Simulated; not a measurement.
The numbers below are computed, except where a source is named.
Species: Np V. Configuration: [Rn] 5f1 7p2 (not the ground configuration). Level of theory: scalar-relativistic Kohn-Sham, PBEsol, spin-polarised, spherical densities, finite nucleus; open shells are filled with parallel spins first (spin-orbit coupling, left out, can overturn this in heavy ions); Fermi nuclear charge, rms radius 5.7436 fm (a radial shooting solver on a logarithmic mesh with Libxc functionals).

Unscreened Slater integrals over Kohn-Sham orbitals (eV). They are taken over the spin-up orbitals. Empty in this configuration: 6d.

integral,value
"F0(7p,7p)",7.3484
"F2(7p,7p)",4.1258
"F0(7p,5f)",9.2839
"F2(7p,5f)",2.1871
"G2(7p,5f)",0.56486
"G4(7p,5f)",0.52995
"F0(7p,6p)",8.9230
"F2(7p,6p)",2.8785
"G0(7p,6p)",0.51207
"G2(7p,6p)",0.74234
"F0(7p,6s)",9.1301
"G1(7p,6s)",0.92767
"F0(7p,6d)",8.4970
"F2(7p,6d)",3.5829
"G1(7p,6d)",1.5949
"G3(7p,6d)",1.3850
"F0(5f,5f)",20.868
"F2(5f,5f)",10.642
"F4(5f,5f)",7.0244
"F6(5f,5f)",5.1821
"F0(5f,6p)",16.989
"F2(5f,6p)",7.7734
"G2(5f,6p)",4.9399
"G4(5f,6p)",3.7468
"F0(5f,6s)",18.984
"G3(5f,6s)",6.0342
"F0(5f,6d)",13.783
"F2(5f,6d)",5.1129
"F4(5f,6d)",2.8339
"G1(5f,6d)",2.5586
"G3(5f,6d)",2.1208
"G5(5f,6d)",1.6655
"F0(6p,6p)",15.151
"F2(6p,6p)",8.3492
"F0(6p,6s)",16.281
"G1(6p,6s)",10.340
"F0(6p,6d)",12.865
"F2(6p,6d)",6.5095
"G1(6p,6d)",7.2783
"G3(6p,6d)",4.6466
"F0(6s,6s)",17.866
"F0(6s,6d)",13.432
"G2(6s,6d)",3.9383
"F0(6d,6d)",11.512
"F2(6d,6d)",6.2577
"F4(6d,6d)",4.2706

Derived for the open shells (J is the average intra-shell exchange parameter used in DFT+U). 5f: F4/F2 = 0.660, F6/F2 = 0.487, J = (286 F2 + 195 F4 + 250 F6)/6435 = 0.8871 eV. 7p: J = F2/5 = 0.8252 eV.

Time and hardware: the run behind this needed 0.45 s on one thread (processor not recorded).
